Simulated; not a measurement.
Reactions of CH6F2Si2, SMILES `FC[SiH2][SiH2]F`.

Isolated molecules relaxed with PBE0-D4/def2-TZVP; ΔE leaves out vibrations. CCSD(T)/CBS is the MP2 limit (def2-TZVPP, def2-QZVPP) plus CCSD(T) − MP2 in def2-TZVPP, frozen cores. This one scheme is used for every species. Functionals use def2-TZVPP. B3LYP here is the variant with VWN-RPA as its local correlation; programs differ in this. One conformer a species, not always the lowest.

```csv
reaction,ωB97X-V (kJ/mol),CCSD/CBS(def2) (kJ/mol),B3LYP-D4 (kJ/mol),CCSD(T)/CBS(def2) (kJ/mol)
`FC[SiH2][SiH2]F` + `[AlH2][SH]` → `F[SiH2][S][AlH2]` + `FC[SiH3]`,-77,-81,-75,-81
`FC[SiH2][SiH2]F` + `BCS` → `BCS[SiH2]F` + `FC[SiH3]`,-75,-78,-75,-78
`FC[SiH2][SiH2]F` + NH₃ → `N[SiH2]F` + `FC[SiH3]`,-79,-83,-78,-80
`FC[SiH2][SiH2]F` + H₂O → `O[SiH2][SiH2]CF` + H–F,46,45,46,44
`FC[SiH2][SiH2]F` + `CO[SiH3]` → `FC[SiH2]O[SiH3]` + `C[SiH2]F`,-217,-230,-218,-227
`FC[SiH2][SiH2]F` → `[CH]F` + `F[SiH2][SiH3]`,381,373,377,376
`FC[SiH2][SiH2]F` → `C[SiH2][SiH](F)F`,-256,-269,-257,-268
`FC[SiH2][SiH2]F` + `O[SiH3]` → `FC[SiH2]O[SiH3]` + `F[SiH3]`,-117,-124,-119,-120
`FC[SiH2][SiH2]F` + NH₃ → `N[SiH2][SiH2]F` + `CF`,-59,-62,-60,-60
`FC[SiH2][SiH2]F` + `O=CO` → `O=CO[SiH2]F` + `FC[SiH3]`,-98,-106,-98,-104
```

Largest T1 diagnostic: 0.018, for `[CH]F`.

Wall times of runs on species here (2 to 12 atoms): PBE0-D4/def2-TZVPP single point (23 runs), 0.15 to 5.5 s each; PBE0-D4/def2-TZVP vibrational analysis (21 runs), 0.8 s to 3.8 min each. They ran on 2 to 4 threads of various AMD EPYC and Arm Neoverse processors (where recorded). Some hosts were shared, and the program was a development build.
